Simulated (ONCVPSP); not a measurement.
## Cutoff test, molybdenum (Mo), ONCV

ONCVPSP 4.0.1 input, shortened (lines: element, Z, core and valence counts, functional; n l f; lmax; l rc ep ncon nbas qcut; lloc lpopt rc5 dvloc0; l nproj debl; icmod fcfact rcfact), PBE, scalar-relativistic:

```
  Mo 42.00    6    4        4      upf
    1    0    2.00
    2    0    2.00
    2    1    6.00
    3    0    2.00
    3    1    6.00
    3    2   10.00
    4    0    2.00
    4    1    6.00
    4    2    5.00
    5    0    1.00
    2
    0    1.70    0.00    3    8    5.70
    1    1.95    0.00    4    8    6.30
    2    2.55    0.00    4    8    6.40
    4    5    1.55    0.00
    0    3    1.30
    1    1    2.20
    2    2    1.30
    3    4.75    1.55
```

Question: For each optimised wave give the share of its norm inside rc, the residual kinetic energy above qcut (Ha) and the cutoffs (Ha) for errors of 10, 1, 0.1 and 0.01 mHa per electron.

Answer:

| wave | norm inside rc | residual KE | 10 mHa | 1 mHa | 0.1 mHa | 0.01 mHa |
| --- | --- | --- | --- | --- | --- | --- |
| 4s | 0.928 | 6.8e-05 | 7.8 | 12.5 | 16.2 | 69.2 |
| 5s | 0.044 | 4.6e-05 | 3.7 | 11.2 | 15.2 | 33.5 |
| s projector 3 | 0.088 | 2.3e-04 | 8.4 | 13.9 | 18.0 | 44.3 |
| 4p | 0.929 | 1.6e-07 | 9.7 | 12.6 | 15.2 | 17.0 |
| 4d | 0.770 | 1.7e-07 | 10.7 | 13.6 | 15.9 | 17.9 |
| d projector 2 | 0.169 | 1.5e-06 | 11.2 | 14.4 | 16.9 | 19.1 |

The occupied waves need 14 Ha and 16 Ha for 1 and 0.1 mHa. 1 of 4 tests not solved or not reliable.

The ONCVPSP run behind this took 4.6 s (wall time) on one thread (processor not recorded).
